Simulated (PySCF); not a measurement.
Isomers C₆H₁₀N₂:

A. SMILES Cc1n[nH]c(C)c1C
B. `InChI=1S/C6H10N2/c7-5-6-1-3-8-4-2-6/h6,8H,1-4H2`
C. `InChI=1S/C6H10N2/c1-7-6-3-4-8(2)5-6/h3-5,7H,1-2H3`
D. `CC(C)n1ccnc1`
E. SMILES CCc1[nH]ncc1C

Spectrum 1. ¹³C{¹H} NMR (computed): δ 126.9 (C), 50.3 (CH2), 36.1 (CH2), 27.3 (CH).

Spectrum 2. ¹³C{¹H} NMR (computed): δ 138.4 (CH), 137.3 (CH), 117.5 (CH), 51.0 (CH), 27.1 (CH3).

Spectrum 3. ¹³C{¹H} NMR (computed): δ 144.5 (C), 144.5 (CH), 116.6 (C), 22.6 (CH2), 18.3 (CH3), 10.3 (CH3).

Spectrum 4. ¹³C{¹H} NMR (computed): δ 152.0 (C), 137.8 (C), 115.5 (C), 14.8 (CH3), 12.2 (CH3), 9.8 (CH3).

Spectrum 5. ¹³C{¹H} NMR (computed): δ 145.5 (C), 123.5 (CH), 103.1 (CH), 101.9 (CH), 37.2 (CH3), 35.0 (CH3).

[PySCF 2.14.0 with density-fitted response routines: GFN2-xTB geometry; σ from GIAO-PBE0/pcSseg-1; equivalent nuclei averaged; non-relativistic Hamiltonian; one conformer; no solvent model]

δ = σ(ref) − σ, references computed at the same level: ¹³C (σref 186.93) vs TMS. Shifts are as computed. Against solution values, carbons near 30 ppm lie about +3 ppm off and those near 130 ppm about +5 ppm. Of 1211 compounds with measured shifts, 218 miss one by over three times the rms of a fit or turn the order of signals round; such compounds aren't used in these exercises.

Match each spectrum to its structure.

## Answers

1–B, 2–D, 3–E, 4–A, 5–C.

- Spectrum 1 (B): 4 ¹³C signals; δC 126.9 is a nitrile carbon; δC 50.3 is an sp3 CH2 bonded to N.
- Spectrum 2 (D): 5 ¹³C signals; δC 51.0 is an sp3 CH bonded to N; δC 27.1 is a methyl carbon.
- Spectrum 3 (E): 6 ¹³C signals; δC 144.5 is an aromatic CH next to a ring nitrogen; δC 22.6 is an sp3 CH2 on an aromatic ring.
- Spectrum 4 (A): 6 ¹³C signals; δC 14.8 is a methyl carbon on an aromatic ring; δC 12.2 is a methyl carbon on an aromatic ring.
- Spectrum 5 (C): 6 ¹³C signals; δC 145.5 is an aromatic carbon bearing nitrogen; δC 103.1 is an aromatic CH next to a ring nitrogen.

Cost: 5 timed runs behind this (PBE0/pcSseg-1 NMR shielding; inputs of 18 atoms) took 25 to 66 s of wall time each (median 42 s), on one thread of various Arm Neoverse and Intel Xeon processors (where recorded). Some hosts were shared with other jobs.
